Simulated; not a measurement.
Ideal-gas functions of CHClFNSi (`N#C[SiH](F)Cl`) at 400 K and 1 bar, from a frequency run at PBE0-D4/def2-TZVP.

Molar mass 109.56 g/mol, point group C1 (symmetry number 1), electronic degeneracy 1, moments of inertia 114.006, 217.905, 306.111 u Å². Harmonic wavenumbers (cm⁻¹, unscaled): 118, 175, 245, 362, 393, 565, 642, 819, 820, 943, 2320, 2344.

Use S(trans) = R[1.5 ln M + 2.5 ln T − 1.1517]; rotational temperatures θ = 24.2544 K / I; S(rot) = R[ln(√π/σ · √(T³/θAθBθC)) + 1.5]; for each mode x = 1.438777 ν̃/T, S = R[x/(eˣ − 1) − ln(1 − e⁻ˣ)] and H = RT x/(eˣ − 1); 1 cm⁻¹ = 0.0119627 kJ/mol; R = 8.31446 J/(mol·K).

By hand: the entropy, in J/(mol·K).

Translation 173.5. Rotation: θ = 0.2127, 0.1113, 0.0792 K, giving 118.1. Vibration, mode by mode: 15.50, 12.30, 9.63, 6.68, 6.10, 3.72, 2.99, 1.81, 1.80, 1.27, 0.02, 0.02, in all 61.8. Electronic 0.0. Sum 353.4 J/(mol·K).

By hand: H − E and G − E in kJ/mol, counted from the electronic energy.

Zero-point energy ½ × 9746 × 0.0119627 = 58.3; thermal vibration 13.6; translation, rotation and pV give 4 RT = 13.3. H − E = 85.2 kJ/mol, and G − E = 85.2 − 400 × 353.4/1000 = -56.2 kJ/mol.

Vibration gives 17 % of the entropy, 15.5 J/(mol·K) of it from the mode under 150 cm⁻¹: soft modes count most, and the harmonic formula is weakest for them. The sum counts one conformer and one mirror image; others add a mixing term.

Wall-clock times of runs on this molecule (6 atoms): PBE0-D4/def2-TZVP relaxation, 24 s; PBE0-D4/def2-TZVP vibrational analysis, 75 s. They ran on 2 threads (processor not recorded). The program was a development build.
